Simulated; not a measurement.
Consider the ligand exchange at the Si–N bond: `[AlH2][NH][SiH2]Cl` + `CCN` → `CCN[SiH2]Cl` + `[NH2][AlH2]`.

Program: an electronic-structure code. Geometries: PBE0-D4/def2-TZVP. ΔE: electronic, gas phase. CCSD(T)/CBS adds triple-zeta CCSD(T) − MP2 to the extrapolated MP2 energy (def2 sets, frozen cores). This one scheme is used for every species. Functionals use def2-TZVPP. HSE06 is defined as in plane-wave codes. One conformer a species, not always the lowest.

Q: Is it downhill or uphill in electronic energy at CCSD(T)/CBS, and by how much? (An estimate is asked.)

A: The calculation gave: Nearly level: ΔE = +0.02 eV.

Q: What do these levels give: LDA (SPW92), B97M-V, HSE06-D4, CAM-B3LYP-D4, ωB97M-V, BLYP, PBE0, LC-ωPBE, HF/def2-SVP, CCSD/def2-SVP, SCS-MP2/def2-TZVPP, MP2/CBS(def2)? (An estimate is asked.)

A: The calculation gave: LDA (SPW92) -0.05, B97M-V 0.01, HSE06-D4 0.01, CAM-B3LYP-D4 -0.02, ωB97M-V 0.00, BLYP 0.01, PBE0 0.03, LC-ωPBE 0.01, HF/def2-SVP 0.07, CCSD/def2-SVP 0.03, SCS-MP2/def2-TZVPP 0.03, MP2/CBS(def2) 0.00 eV.

Largest T1 diagnostic among the species: 0.011.

In def2-TZVPP, CCSD(T) changes the Hartree–Fock value by −0.03 eV (the triples alone add −0.00 eV) and MP2 changes it by −0.05 eV. Leaving LDA and LC-ωPBE aside and taking each functional with its dispersion term where it has one, the values, not all of them listed here, spread over 0.06 eV, from BLYP-D4 to PBE-QIDH. LDA lies −0.06 eV from PBE without D4.

Wall-clock times of runs on species here (6 to 13 atoms): CCSD(T)/def2-SVP single point (4 runs), 0.87 to 4.4 s each; PBE0-D4/def2-TZVP vibrational analysis (4 runs), 46 s to 3 min each. They ran on 2 to 4 threads of Arm Neoverse V2 or Intel Xeon at 2.8 GHz (where recorded). Some hosts were shared, so the times are rough. The program was a development build.
